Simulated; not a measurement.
Computed with an electronic-structure code.

C₆H₁₀F₂Ge, SMILES `C=C[CH2][Ge]([F])([F])[CH2]C=C` at its PBE0-D4/def2-TZVP geometry, where that method's forces vanish. Total charge 0; spin multiplicity 1.

| atom | x (Å) | y (Å) | z (Å) |
| --- | --- | --- | --- |
| C1 | -1.800 | 2.563 | 0.171 |
| C2 | -0.628 | 1.957 | 0.031 |
| C3 | 0.140 | 1.312 | 1.132 |
| Ge4 | -0.186 | -0.607 | 1.194 |
| F5 | -1.675 | -0.858 | 2.050 |
| F6 | 1.006 | -1.321 | 2.235 |
| C7 | -0.246 | -1.661 | -0.442 |
| C8 | 0.839 | -1.267 | -1.383 |
| C9 | 2.006 | -1.887 | -1.505 |
| H10 | -2.284 | 2.647 | 1.139 |
| H11 | -2.314 | 2.996 | -0.678 |
| H12 | -0.185 | 1.896 | -0.962 |
| H13 | -0.155 | 1.693 | 2.112 |
| H14 | 1.217 | 1.452 | 1.019 |
| H15 | -0.152 | -2.703 | -0.125 |
| H16 | -1.238 | -1.522 | -0.877 |
| H17 | 0.648 | -0.386 | -1.992 |
| H18 | 2.245 | -2.769 | -0.919 |
| H19 | 2.760 | -1.536 | -2.199 |

(1) For each bond, give half the difference of the two atoms' forces along it (eV/Å; positive pushes the atoms apart) under PBE-D4, r2SCAN-D4, B3LYP-D4, ωB97M-V in def2-TZVPP. (Estimate.)

Results:

(1) The calculation gave: 
```tsv
bond	length (Å)	PBE-D4	r2SCAN-D4	B3LYP-D4	ωB97M-V
C1–C2	1.327	0.39	0.20	0.08	-0.06
C1–H11	1.083	0.00	-0.08	-0.08	-0.05
C2–C3	1.490	-0.19	0.00	0.13	0.31
C2–H12	1.088	0.05	-0.06	-0.12	-0.11
C3–H13	1.092	0.11	-0.02	-0.10	-0.09
C3–H14	1.092	0.09	-0.03	-0.11	-0.09
Ge4–F5	1.737	0.50	0.03	0.22	0.10
Ge4–C7	1.947	-0.03	0.02	0.05	-0.13
C7–C8	1.490	-0.19	0.00	0.13	0.31
C7–H15	1.092	0.11	-0.02	-0.10	-0.09
C7–H16	1.092	0.09	-0.03	-0.11	-0.09
C8–C9	1.327	0.39	0.20	0.08	-0.06
C9–H18	1.085	0.02	-0.07	-0.07	-0.04
C9–H19	1.083	0.00	-0.08	-0.08	-0.05
```

B3LYP here is the variant with VWN-RPA as its local correlation; programs differ in this.

Wall-clock times of runs on this molecule (19 atoms): PBE0-D4/def2-TZVPP single point, 2.6 s; PBE-D4/def2-TZVPP single point, 3.2 s; B3LYP-D4/def2-TZVPP single point, 3.5 s; r2SCAN-D4/def2-TZVPP single point, 3.6 s; wB97M-V/def2-TZVPP single point, 4.7 s; PBE0-D4/def2-TZVP relaxation, 26 s. They ran on one NVIDIA H100 GPU, with 4 threads of AMD EPYC 7R13. The hosts and some GPUs were shared with other jobs. The program was a development build.
